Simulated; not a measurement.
The numbers below are computed, except where a source is named.
Task: All-electron atom: Ac2+ in [Rn] 6d1 (not the ground configuration). Level of theory: Dirac Kohn-Sham, PBE, spin-unpolarised, spherical densities, finite nucleus; open shells fill j = l - 1/2 first; Fermi nuclear charge, rms radius 5.6697 fm (a radial shooting solver on a logarithmic mesh with Libxc functionals).

Spin-orbit splittings of the eigenvalues, e(l+1/2) - e(l-1/2), with zeta = 2 splitting/(2l+1) and mean radii in bohr:

| shell | occ. | splitting (eV) | zeta (eV) | <r> j=l-1/2 | <r> j=l+1/2 |
|---|---|---|---|---|---|
| 2p | 6 | 3249 | 2166 | 0.04833 | 0.05815 |
| 3p | 6 | 741.9 | 494.6 | 0.1455 | 0.1632 |
| 3d | 10 | 153.1 | 61.24 | 0.1410 | 0.1463 |
| 4p | 6 | 190.0 | 126.7 | 0.3365 | 0.3724 |
| 4d | 10 | 35.24 | 14.10 | 0.3710 | 0.3819 |
| 4f | 14 | 8.875 | 2.536 | 0.3761 | 0.3817 |
| 5p | 6 | 42.62 | 28.41 | 0.7480 | 0.8279 |
| 5d | 10 | 6.175 | 2.470 | 0.9446 | 0.9742 |
| 6p | 6 | 6.789 | 4.526 | 1.799 | 2.022 |
| 6d | 1 | ? | ? | 2.910 | 3.011 |

Estimate the 6d splitting.

Result: 0.5431 eV (zeta = 0.2172 eV).

The run behind this needed 0.34 s (wall time) on one thread (processor not recorded).
